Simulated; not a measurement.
Kinetic energies: the exact non-interacting value of the Kohn-Sham orbitals and orbital-free approximations, as 100 (|E| - |E exact|)/|E exact|, negative where the magnitude is too small. Species: Rf2+ [Rn] 5f14 7s2; C2+ [He] 2s2; Li [He] 2s1. All-electron calculation, non-relativistic Kohn-Sham, exchange-only PBE, spin-polarised, spherical densities, point nucleus. Program: a radial shooting solver on a logarithmic mesh with Libxc functionals. Every spin shell is full or empty, so the densities are truly spherical. Functionals are evaluated on that one density, not self-consistently.

functional          Rf2+      C2+       Li
exact (hartree)  34334.1  36.3654  7.41138
Thomas-Fermi       -4.23   -10.50   -10.35
von Weizsacker    -67.60    -9.34    -2.73
TF + vW/5          +2.25    +7.63    +9.10
LC94               +0.04    -0.41    +0.25
Perdew 92          -0.62    -0.40    +0.48
Thakkar            -0.84    -0.20    +0.52
Pearson            -0.76    -4.57    -4.17
LKT               +14.43   +51.77   +57.48
Ernzerhof          -0.45    +1.55    +3.24

Run times: 3 timed runs behind this took 0.08 to 0.36 s of wall time each, on one thread (processor not recorded).
